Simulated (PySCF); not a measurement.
Coordinates in bohr (charge 1 multiplicity 1):
```
At    0.0000    0.0000   -0.5657
S     3.6018    0.0000    1.8578
S    -3.6018    0.0000    1.8578
```

All numbers come from PBE0 in PySCF with At def2-TZVP with ECP60, S def2-TZVP; scalar-relativistic core potentials, no spin–orbit coupling; density-fitted integrals.

This geometry of AtS₂⁺ is a stationary point at this level.

Problem. What is the point group?

Solution. C2v.

Problem. Is it a minimum?

Solution. Yes: all harmonic wavenumbers are real.

Problem. List the harmonic modes with their infrared intensities.

Solution. 
```
symmetry  ω (cm⁻¹)  IR (km/mol)
      a1       143          0.2
      a1       437          1.0
      b2       437          7.3
```

Problem. What are the dipole moment and the gap between the highest occupied and lowest empty levels?

Solution. 0.64 D about the centre of mass and 2.41 eV.

Problem. Give the atomic charges and bond orders.

Solution. 
| atom | Mulliken | Löwdin | polar tensor | Mayer order to At1 |
| --- | --- | --- | --- | --- |
| At1 | 0.98 | 0.88 | 0.96 | – |
| S2,3 | 0.01 | 0.06 | 0.02 | 1.68 |
Other Mayer orders above 0.3: S–S 0.62.

In C2v the vibrations span 2a1 + b2. Here b1 is antisymmetric to the molecular plane and b2 lies in it.

Other isomers or separated fragments may lie lower. Spin–orbit coupling, left out here, can matter for elements this heavy.

Cost: the PySCF run behind this (3 atoms in its input) took 18 s (wall time) on 4 threads (processor not recorded).
